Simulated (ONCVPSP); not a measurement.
**Transferability test, ONCV potential for B (Z = 5)**

ONCVPSP 4.0.1 input, shortened (lines: element, Z, core and valence counts, functional; n l f; lmax; l rc ep ncon nbas qcut; lloc lpopt rc5 dvloc0; l nproj debl; icmod fcfact rcfact), PBE, scalar-relativistic:

```
  B 5.00    1    2        4      upf
    1    0    2.00
    2    0    1.75
    2    1    1.25
    2
    0    1.45    0.00    3    7    4.80
    1    2.55    0.00    4    7    5.80
    2    2.70    0.12    4    7    3.70
    4    5    1.30    1.00
    0    2    1.60
    1    2    2.00
    2    2    4.00
    3    4.00    1.10
```

Energies are relative to the spin-unpolarised reference configuration 2s1.75 2p1.25; without spin polarisation the order of configurations can differ from experiment.

| valence configuration | charge | ΔE all-electron (eV) | error AE − PS (meV) |
| --- | --- | --- | --- |
| 2s2 2p1 | 0 | -1.460 | -0.6 |
| 2s2 2p0 | +1 | 6.759 | +54 |
| 2s1 2p0 | +2 | 32.181 | +200 |
| 2s0 2p3 | 0 | 10.261 | -17 |

Levels in the configuration 2s2 2p0:

| level | all-electron (eV) | pseudo (eV) |
| --- | --- | --- |
| 2s | -19.511 | -19.416 |

The ONCVPSP run behind this took 2.5 s on one thread (processor not recorded).
